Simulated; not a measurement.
`BS[SiH2]OC` + `CC[SiH2]CC` → `BC[SiH2]CC` + `CO[SiH2]SC`  (redistribution)

Isolated molecules relaxed with PBE0-D4/def2-TZVP; ΔE leaves out vibrations. CCSD(T)/CBS adds triple-zeta CCSD(T) − MP2 to the extrapolated MP2 energy (def2 sets, frozen cores). Functionals use def2-TZVPP. Each species was taken in one conformer, which may not be the lowest.

```csv
level,ΔE (kJ/mol)
r2SCAN-D4,68.9
PBE0-D4,69.3
ωB97M-V,67.2
HF/def2-TZVPP,70.7
CCSD/def2-TZVPP,72.9
HF/def2-QZVPP,70.0
SCS-MP2/def2-QZVPP,71.0
MP2/CBS(def2),70.7
```

Problem. What does CCSD(T)/CBS give? (An estimate is asked.)

Solution. The program gave: +70.7 kJ/mol. The listed levels differ from it by -1.8, -1.4, -3.5, 0.0, 2.2, -0.7, 0.3, 0.0 kJ/mol.

Largest T1 diagnostic among the species: 0.013.

CCSD(T)/CBS has its own doubt, a few kJ/mol and more with outer-core shells, so smaller differences from it don't rank the levels.

Wall-clock times of runs on species here: CCSD(T)/def2-TZVPP single point (4 runs), 20 s to 22 min each. They ran on 2 to 4 threads of various AMD EPYC, Arm Neoverse and Intel Xeon processors, plus one NVIDIA H100 GPU for one of the runs. Shared hosts and GPUs; development build.
